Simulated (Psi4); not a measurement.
Someone meant to run MP2/STO-3G (Psi4) on O (SMILES [O-]), charge -1, doublet (a gas-phase anion, which may not be bound at this level).

The Psi4 input:
```
memory 2 GB

molecule {
-1 2
  O     0.00000000    0.00000000    0.00000000
}

set basis sto-3g

energy('mp2')
print_variables()
```

It wrote (shortened):

```
  Density threshold  = 1.00e-08
  Integral threshold = 1.00e-12

  ==> Primary Basis <==

  Basis Set: STO-3G
    Blend: STO-3G
    Number of shells: 3
    Number of basis functions: 5
    Number of Cartesian functions: 5
    Spherical Harmonics?: true
    Max angular momentum: 1

Traceback (most recent call last):
  File "psi4", line 375, in <module>
  File "<string>", line 21, in <module>
  File "site-packages/psi4/driver/driver.py", line 533, in energy
  File "site-packages/psi4/driver/procrouting/proc.py", line 167, in select_mp2
  File "site-packages/psi4/driver/procrouting/proc.py", line 4366, in run_dfmp2
  File "site-packages/psi4/driver/procrouting/proc.py", line 1939, in scf_helper
  File "site-packages/psi4/driver/procrouting/proc.py", line 1438, in scf_wavefunction_factory

RuntimeError:
Fatal Error: RHF: RHF reference is only for singlets.
The most recent 5 function calls were:

psi::PsiException::PsiException(std::__cxx11::basic_string<char, std::char_traits<char>, std::allocator<char> >, char const*, int)

Printing out the relevant lines from the Psithon --> Python processed input file:
    -1 2
      O     0.00000000    0.00000000    0.00000000
    """)
    core.IO.set_default_namespace("")
    core.set_global_option("BASIS", "sto-3g")
--> energy('mp2')
    print_variables()

!----------------------------------------------------------------------------------!
!                                                                                  !
! Fatal Error: RHF: RHF reference is only for singlets.                            !
! The most recent 5 function calls were:                                           !
! psi::PsiException::PsiException(std::__cxx11::basic_string<char,                 !
!     std::char_traits<char>, std::allocator<char> >, char const*, int)            !
!                                                                                  !
!----------------------------------------------------------------------------------!
```

Q: What went wrong, and how is it mended?

A: The reference was left at its restricted default for an open shell. The program stops before any SCF cycle: `Fatal Error: RHF: RHF reference is only for singlets.`. Mend: set reference uhf or uks.
```diff
 set basis sto-3g
+set reference uhf
```
The mended run converges to -73.42693 Eh.
